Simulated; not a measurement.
The numbers below are computed, except where a source is named.
Neutral silver, configuration [Kr] 4d10 5s1 (the NIST ground configuration). Code: a radial shooting solver on a logarithmic mesh with Libxc functionals. Model: Dirac Kohn-Sham, PBE, spin-unpolarised, spherical densities, finite nucleus; Fermi nuclear charge, rms radius 4.5454 fm.

Normalised radial functions P(r) = r R(r) (large component), r in bohr:

r,5s1/2
0.001462,0.0165
0.001702,0.0188
0.001981,0.0214
0.002325,0.0245
0.002706,0.0277
0.003176,0.0314
0.003697,0.0353
0.004304,0.0394
0.005051,0.0440
0.00588,0.0486
0.006845,0.0532
0.008033,0.0579
0.009352,0.0620
0.01089,0.0654
0.01278,0.0679
0.01487,0.0685
0.01745,0.0669
0.02032,0.0626
0.02365,0.0548
0.02776,0.0424
0.03232,0.0261
0.03762,0.0057
0.04415,-0.0198
0.05139,-0.0462
0.05983,-0.0724
0.07021,-0.0959
0.08174,-0.1101
0.09592,-0.1114
0.1117,-0.0956
0.13,-0.0615
0.1526,-0.0079
0.1776,0.0532
0.2068,0.1128
0.2426,0.1581
0.2825,0.1695
0.3315,0.1371
0.3859,0.0640
0.4492,-0.0383
0.5272,-0.1521
0.6137,-0.2356
0.7145,-0.2682
0.8384,-0.2298
0.9761,-0.1257
1.136,0.0262
1.333,0.2071
1.552,0.3692
1.822,0.5044
2.121,0.5851
2.469,0.6145
2.897,0.5933
3.373,0.5328
3.927,0.4461
4.608,0.3425
5.364,0.2464
6.245,0.1628
7.329,0.0945
8.532,0.0501
10.01,0.0223
11.66,0.0089
13.57,0.0030
15.92,0.0008
18.54,0.0002

5s1/2: eigenvalue -4.406 eV, 4 radial nodes at r = 0.0391, 0.156, 0.426, 1.11 bohr, <r> = 3.17 bohr, 90 % of the charge inside 4.87 bohr.

Cost: the calculation behind this took 0.15 s of wall time on one thread (processor not recorded).
